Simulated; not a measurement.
Series: hydrosilsesquioxane cages (HSiO1.5)n. Isolated molecules, 0 K electronic values unless said otherwise. Each species was relaxed from one start; no search for lower structures was made at this level. All members: neutral, multiplicity 1. Level: PBE0-D3(BJ)/def2-SVP // PBE-D3(BJ)/def2-SVP, beside PBE-D3(BJ)/def2-SVP at the same geometries.

```json
[
 {"species": "(HSiO1.5)8 cage, 4-membered prism", "HOMO–LUMO gap, PBE (eV)": "6.83", "HOMO–LUMO gap, PBE0-D3(BJ) (eV)": "9.39"},
 {"species": "(HSiO1.5)10 cage, 5-membered prism", "HOMO–LUMO gap, PBE (eV)": "7.08", "HOMO–LUMO gap, PBE0-D3(BJ) (eV)": "9.64"},
 {"species": "(HSiO1.5)12 cage, 6-membered prism", "HOMO–LUMO gap, PBE (eV)": "7.12", "HOMO–LUMO gap, PBE0-D3(BJ) (eV)": "withheld"},
 {"species": "(HSiO1.5)20 cage, dodecahedron", "HOMO–LUMO gap, PBE (eV)": "7.29", "HOMO–LUMO gap, PBE0-D3(BJ) (eV)": "9.92"},
 {"species": "(HSiO1.5)4 cage, tetrahedron", "HOMO–LUMO gap, PBE (eV)": "7.44", "HOMO–LUMO gap, PBE0-D3(BJ) (eV)": "10.18"},
 {"species": "(HSiO1.5)6 cage, 3-membered prism", "HOMO–LUMO gap, PBE (eV)": "7.53", "HOMO–LUMO gap, PBE0-D3(BJ) (eV)": "10.15"}
]
```

Fit y = a + b·x, y being the HOMO–LUMO gap at the first level, to the 5 complete rows by least squares, with x = the PBE value in eV. Give a, b and the rms residual, and predict the withheld value.

Means of the 5 rows: x̄ = 7.234, ȳ = 9.856 eV. Σ(x − x̄)² = 0.32012 and Σ(x − x̄)(y − ȳ) = 0.37888, so b = 1.184 and a = ȳ − b·x̄ = 1.291 eV. The rms residual is 0.047 eV. At x = 7.12 the line gives 9.72 eV. The run for (HSiO1.5)12 cage, 6-membered prism gave 9.77 eV, so the line is off by 0.05 eV, within twice the rms residual.

Codes: unnamed code.
